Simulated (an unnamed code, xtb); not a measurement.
One start relaxed at several levels (xtb for GFN2-xTB, else the unnamed code in def2-TZVP; correlated levels with the program's default frozen cores; the unnamed code runs unrestricted): CH2Cl, start shape: trigonal planar.

```xyz
4

C     -0.1458     0.0888    -0.0190
H     -0.2005     0.8511    -0.7187
H     -0.9706    -0.1377     0.5658
Cl     1.3170    -0.8023     0.1719
```
Charge 0, spin multiplicity 2.

Bonds are judged by distance (1.2 times the sum of covalent radii, 1.32 for bridging hydrogen, 1.5 where pieces are held stiffly; atoms across a flat four-ring of two O, N, S or halogen bridges, and doubly bridged s-block atoms, are not joined).

The multiplicity alone is fixed; the levels may sit in different spatial states.

```
level                                                              first stationary point  lowering from it (kcal/mol)              final structure  point group  C–Cl bonds (Å)  C–H bonds (Å)  lowest mode (cm⁻¹)  rough cost (core-s, shared machine)
--------  -------------------------------------------------------------------------------  ---------------------------  ---------------------------  -----------  --------------  -------------  ------------------  -----------------------------------
GFN2-xTB                                                                          minimum                          0.0  same bonds, trigonal planar          C2v           1.676          1.070                 126                                    -
HF                                                                                minimum                          0.0  same bonds, slightly pyramidal        Cs           1.709          1.069                 435                                   10
MP2       saddle of unresolved order (runs that reach this point disagree; here 45i cm⁻¹)                          0.0  same bonds, trigonal planar          C2v           1.689          1.075                 45i                                   20
CCSD(T)                                                                           minimum                          0.0  same bonds, trigonal planar          C2v           1.700          1.079                 107                                  200
```

GFN2-xTB: This xTB method has no spin polarisation; the multiplicity only sets the occupations.
HF: At the end point <S²> = 0.77.
HF: The run left the plane of its flat start without a push: numerical noise or an electronic solution of lower symmetry broke it.
MP2, CCSD(T): At the end point <S²> of the reference = 0.77.
